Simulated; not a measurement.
The numbers below are computed, except where a source is named.
Og, 118 electrons, occupied as [Rn] 5f14 6d9.5 7s2 7p6 6f0.5 (fractional occupations, a model configuration). Code: a radial shooting solver on a logarithmic mesh with Libxc functionals. Model: Dirac Kohn-Sham, PBEsol, spin-unpolarised, spherical densities, finite nucleus; open shells fill j = l - 1/2 first; Fermi nuclear charge, rms radius 6.14 fm (estimated from 0.836 A^(1/3) + 0.57 fm).

Radial electron density D(r) = 4 pi r^2 rho(r):

```
   r/bohr * D(r) (the largest magnitude, 247, reaches the edge; | marks zero)
 0.001349 |                             *
 0.001648 |                                  *
 0.001997 |                                      *
 0.002419 |                                          *
 0.002932 |                                              *
 0.003552 |                                                 *
 0.004304 |                                                  *
 0.005215 |                                                  *
 0.006319 |                                                 *
 0.007656 |                                              *
 0.009277 |                                           *
  0.01124 |                                         *
  0.01362 |                                         *
  0.01664 |                                            *
  0.02016 |                                                *
  0.02442 |                                                    *
  0.02959 |                                                     *
  0.03586 |                                                 *
  0.04345 |                                             *
  0.05264 |                                            *
  0.06379 |                                                 *
  0.07729 |                                                      *
  0.09365 |                                                    *
   0.1135 |                                            *
   0.1375 |                                       *
   0.1666 |                                         *
   0.2035 |                                           *
   0.2465 |                                   *
   0.2987 |                       *
    0.362 |                  *
   0.4386 |                  *
   0.5314 |                 *
   0.6439 |            *
   0.7802 |        *
   0.9453 |     *
    1.145 |    *
    1.388 |  *
    1.682 | *
    2.038 |*
    2.489 |*
    3.016 *
    3.654 *
    4.427 *
    5.364 *
      6.5 *
    7.876 *
    9.543 *
    11.56 *
    14.01 *
    16.98 *
    20.57 *
    25.12 *
    30.44 *
    36.88 *
    44.69 *
    54.15 *
```

D(r) has 6 maxima, at r = 0.00470, 0.0278, 0.0817, 0.194, 0.442, 27.2 bohr, and minima at 0.0124, 0.0490, 0.141, 0.377 bohr, inside which lie 2.36, 10.38, 30.19, 63.89 electrons.

Timing: the run behind this took 0.69 s on one thread (processor not recorded).
